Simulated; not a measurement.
Values are calculated unless marked as measured or tabulated.
Coulomb parameter of the 5f shell of the thorium ion Th+ in the model configuration [Rn] 5f1 6d1 7s1, as a second difference U = [E(n + 0.5) + E(n - 0.5) - 2 E(n)] / (0.5)^2 with all orbitals relaxed. "Bare": the charge of the atom changes with n. "Screened": the 7s shell takes up the change at fixed total charge, which measures U(5f,5f) + U(7s,7s) - 2 U(5f,7s). Code: a radial shooting solver on a logarithmic mesh with Libxc functionals. Model: scalar-relativistic Kohn-Sham, r2SCAN, spin-unpolarised, spherical densities, finite nucleus; meta-GGA in the generalised Kohn-Sham scheme; Fermi nuclear charge, rms radius 5.7848 fm.

| case | configuration | E - E(n) (eV) |
|---|---|---|
| start | [Rn] 5f1 6d1 7s1 | 0.000 |
| bare +0.5 | [Rn] 5f1.5 6d1 7s1 | -2.181 |
| bare -0.5 | [Rn] 5f0.5 6d1 7s1 | 4.637 |
| screened +0.5 | [Rn] 5f1.5 6d1 7s0.5 | 1.292 |
| screened -0.5 | [Rn] 5f0.5 6d1 7s1.5 | -0.729 |

U(bare) = 9.826 eV, U(screened by 7s) = 2.250 eV, against the Slater integral F0(5f,5f) = 14.686 eV with frozen orbitals.

Run times: 5 timed runs behind this needed 0.21 to 0.24 s of wall time each (median 0.22 s), on one thread (processor not recorded).
